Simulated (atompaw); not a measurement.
# In: PAW (atompaw) pseudisation with PBE, scalar-relativistic reference atom.

* Element: indium
* Generator: atompaw 4.2.0.5
* Type: PAW
* Functional: PBE
* Relativity: scalar-relativistic
* Frozen core: [Ar] 3d10 4s2
* Valence charge: 19
* Reference configuration: 4p6 4d10 5s2 5p0 (charge +1)
* Partial waves: 5s (bound): rc 2.55 bohr; 5s channel at 1.75 Ry: rc 2.55 bohr; 4p (bound): rc 1.65 bohr; 5p (bound, empty): rc 1.55 bohr; 4d (bound): rc 1.30 bohr; 4d channel at 0.8 Ry: rc 2.55 bohr
* Local potential: troulliermartins scheme with l = 3 at 0 Ry, radius 1.75 bohr
* Core correction: smooth core density matched at 2.40 bohr
* Augmentation charge: sinc compensation charge, radius 2.50 bohr; PAW radius 2.55 bohr; waves and projectors: custom rrkj gramschmidtortho

All-electron outer shells of the reference configuration (PBE, scalar-relativistic, ld1.x):

```json
{"shell": "4s", "level (eV)": "-127.12", "outermost node (bohr)": "0.41", "outermost maximum (bohr)": "0.77"}
{"shell": "4p", "level (eV)": "-85.60", "outermost node (bohr)": "0.42", "outermost maximum (bohr)": "0.82"}
{"shell": "4d", "level (eV)": "-26.07", "outermost node (bohr)": "0.40", "outermost maximum (bohr)": "0.94"}
{"shell": "5s", "level (eV)": "-14.92", "outermost node (bohr)": "1.02", "outermost maximum (bohr)": "2.11"}
{"shell": "5p", "level (eV)": "-8.43", "outermost node (bohr)": "1.14", "outermost maximum (bohr)": "2.64"}
```

Task: Does this generation succeed?

Result: No. atompaw 4.2.0.5 stopped with "atompaw: The overlap operator has at least one negative eigenvalue!": the overlap operator built from these waves and projectors is not positive definite.

Time and hardware: the atompaw run behind this lasted 1.2 s of wall time on one thread (processor not recorded).
